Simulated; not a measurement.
`B[SiH](C)[SiH3]` + `[SH][GaH2]` → `C[S][GaH2]` + `B[SiH2][SiH3]`  (substitution at a C–Si bond)

Gas-phase electronic energies from the program, PBE0-D4/def2-TZVP geometries. CCSD(T)/CBS is the MP2 limit (def2-TZVPP, def2-QZVPP) plus CCSD(T) − MP2 in def2-TZVPP, frozen cores. For Ga outer-core shells are correlated without core-valence functions, which leaves a few kJ/mol of doubt a bond. Scalar relativity is left out up to krypton.

`B[SiH](C)[SiH3]`:

Cartesian coordinates in Å:
```
B 0.328 -1.901 -0.682
Si -0.070 -0.395 0.549
C -1.816 0.304 0.505
Si 1.443 1.220 -0.271
H 1.271 -2.614 -0.494
H -0.289 -2.058 -1.697
H 0.352 -0.658 1.957
H -1.891 1.217 1.098
H -2.531 -0.419 0.904
H -2.108 0.537 -0.522
H 2.850 0.751 -0.164
H 1.160 1.536 -1.698
H 1.302 2.479 0.514
```

`[SH][GaH2]`:

```xyz
5

S    -0.431    1.475    0.436
Ga   -0.105   -0.665    0.050
H     0.564    1.891   -0.363
H    -1.074   -1.630    0.799
H     1.046   -1.070   -0.922
```

`C[S][GaH2]`:

Cartesian coordinates in Å:
```
C -0.013 1.384 -0.090
S -1.242 0.052 -0.231
Ga -0.063 -1.756 0.100
H 0.012 1.941 -1.026
H 0.981 0.989 0.119
H -0.309 2.054 0.716
H 1.465 -1.551 0.367
H -0.831 -3.112 0.045
```

`B[SiH2][SiH3]`:

```xyz
10

B    -0.244   -1.884    0.035
Si    0.699   -0.289   -0.688
Si   -0.327    1.492    0.463
H     0.134   -2.421    1.033
H    -1.263   -2.268   -0.458
H     0.496   -0.050   -2.144
H     2.156   -0.231   -0.383
H    -0.108    1.358    1.928
H    -1.791    1.505    0.203
H     0.249    2.788    0.011
```

| species | CCSD(T)/CBS(def2) energy (Eh) |
| --- | --- |
| `B[SiH](C)[SiH3]` | -646.38404 |
| `[SH][GaH2]` | -2323.53734 |
| `C[S][GaH2]` | -2362.79177 |
| `B[SiH2][SiH3]` | -607.10947 |

Q: Work out ΔE.

A: ΔE = (-2362.79177) + (-607.10947) − (-646.38404) − (-2323.53734) = 0.02014 Eh = +52.9 kJ/mol.

Largest T1 diagnostic among the species: 0.014.

In def2-TZVPP, CCSD(T) changes the Hartree–Fock value by +3.3 kJ/mol (the triples alone add −0.7 kJ/mol) and MP2 changes it by +4.5 kJ/mol. From BLYP to BHLYP (50 % exact exchange), in def2-TZVPP and without D4, ΔE moves by +4.1 kJ/mol. Leaving LDA and LC-ωPBE aside and taking each functional with its dispersion term where it has one, the values, not all of them listed here, spread over 6.8 kJ/mol, from BLYP-D4 to r2SCAN0-D4.

Wall-clock times of runs on species here (5 to 13 atoms): BLYP-D4/def2-TZVPP single point (4 runs), 1.1 to 5 s each on 2 to 4 threads; PBE0-D4/def2-TZVPP single point (4 runs), 1.5 to 5.5 s each on 2 to 4 threads; r2SCAN0-D4/def2-TZVPP single point (4 runs), 3.1 to 9.5 s each on 2 to 4 threads; PBE0-D4/def2-TZVP relaxation (4 runs), 8.5 to 83 s each on 2 to 4 threads; CCSD(T)/def2-QZVPP single point, 24 s on one NVIDIA H100 GPU, with 2 threads; PBE0-D4/def2-TZVP vibrational analysis (3 runs), 30 s to 2.6 min each on 2 to 4 threads. The processor was Arm Neoverse V1 (where recorded). Some hosts and some GPUs were shared, so the times are rough. The program was a development build.
